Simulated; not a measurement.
Q: The table gives one normalised radial function P(r) = r R(r) of Mc1.5+ in [Rn] 5f14 6d10 7s2 7p(up 1.5, down 0) (r in bohr). All-electron calculation, scalar-relativistic Kohn-Sham, PBE, spin-polarised, spherical densities, finite nucleus; Fermi nuclear charge, rms radius 6.1 fm (estimated from 0.836 A^(1/3) + 0.57 fm). Program: a radial shooting solver on a logarithmic mesh with Libxc functionals.

r	P
0.0008216	0.0000
0.001317	0.0001
0.002129	0.0003
0.003413	0.0009
0.005471	0.0029
0.008772	0.0091
0.01418	0.0280
0.02273	0.0752
0.03644	0.1661
0.05888	0.2543
0.0944	0.1407
0.1513	-0.2419
0.2426	-0.2274
0.3921	0.4290
0.6286	0.1340
1.008	-0.8329
1.629	-0.8124
2.611	-0.2803
4.186	-0.0346
6.711	-0.0009

Which n and l does it have? It may be an empty orbital.

A: n = 6, l = 2: the number of nodes gives n - l - 1 = 3, the rise at small r (about r^(l+1), flatter next to the nucleus through relativity) gives l, and the extent must fit the shell. The curve is that of 6d down; the table hardly tells the two spins apart. 6d down: eigenvalue -33.362 eV, 3 radial nodes at r = 0.114, 0.289, 0.669 bohr, <r> = 1.45 bohr, 90 % of the charge inside 2.14 bohr.

Run time: the calculation behind this took 0.38 s of wall time on one thread of Intel Xeon Platinum 8559C. The host was shared, so the time is rough.
